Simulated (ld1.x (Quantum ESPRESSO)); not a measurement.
## Building the TM potential for Pa (LDA (PZ), fully relativistic).

ld1.x (Quantum ESPRESSO) 7.5 was run on this input:

```
&input
   title='Pa', zed=91., rel=2, dft='PZ', iswitch=3,
   config='[Rn] 5f2 6d1 7s0 7p0', rel_dist='average',
   nld=7, rlderiv=4.55, eminld=-6.0, emaxld=5.0, deld=0.02
 /
 &inputp
   pseudotype=2, tm=.true., lloc=-1, rcloc=3.75,
   nlcc=.true., rcore=0.60,
   file_pseudopw='Pa.UPF', file_wfcaegen='ae.wfc', file_wfcncgen='nc.wfc', file_beta='beta', file_chi='chi'
 /
4
6S  1  0   2.00   0.00  1.60  1.60  0.0
6P  2  1   6.00   0.00  1.95  1.95  0.0
6D  3  2   1.00   0.00  4.20  4.20  0.0
5F  4  3   2.00   0.00  1.30  1.30  0.0
 &test
   configts(1)='5f2 6s2 6p6 6d1 7s0 7p0'
 /
```

Command:

```bash
ld1.x < Pa.in > Pa.out
```

The program printed (shortened: banner, matrices, multipoles, cross overlaps and the repeated all-electron block are left out):

```
[... start of the log left out ...]
     Wfc 6D LC norm =  0.99991907 SC norm =  0.00008089 missing  0.00000004

     Wfc 6D LC norm =  0.99992499 SC norm =  0.00007454 missing  0.00000048

     Wfc 5F LC norm =  0.99973171 SC norm =  0.00026829 missing  0.00000000

     Wfc 5F LC norm =  0.99974452 SC norm =  0.00025543 missing  0.00000004

      Wfc   6S  rcut= 1.591  Using Troullier-Martins method

      Wfc   6P  rcut= 1.943  Using Troullier-Martins method

      Wfc   6P  rcut= 1.943  Using Troullier-Martins method

      Wfc   6D  rcut= 4.217  Using Troullier-Martins method

      Wfc   6D  rcut= 4.217  Using Troullier-Martins method

      Wfc   5F  rcut= 1.302  Using Troullier-Martins method

      Wfc   5F  rcut= 1.302  Using Troullier-Martins method

     ------------------- End of pseudopotential generation -------------------

     Computing logarithmic derivative in   4.57410

       Warning: n=1, l=0 expected 0 nodes, found 1
       Setting wfc to zero for this iteration
       (This warning will only be printed once per wavefunction)

 %%%%%%%%%%%%%%%%%%%%%%%%%%%%%%%%%%%%%%%%%%%%%%%%%%%%%%%%%%%%%%%%%%%%%%%%%%%%%%
     Error in routine run_pseudo (1):
     Errors in PS-KS equation
 %%%%%%%%%%%%%%%%%%%%%%%%%%%%%%%%%%%%%%%%%%%%%%%%%%%%%%%%%%%%%%%%%%%%%%%%%%%%%%

     stopping ...
```

The run stopped because the pseudo-atom solver did not find the valence states with the expected number of nodes, which is the usual sign of a ghost state.

The run took about 0.86 s on one core of a shared server CPU.
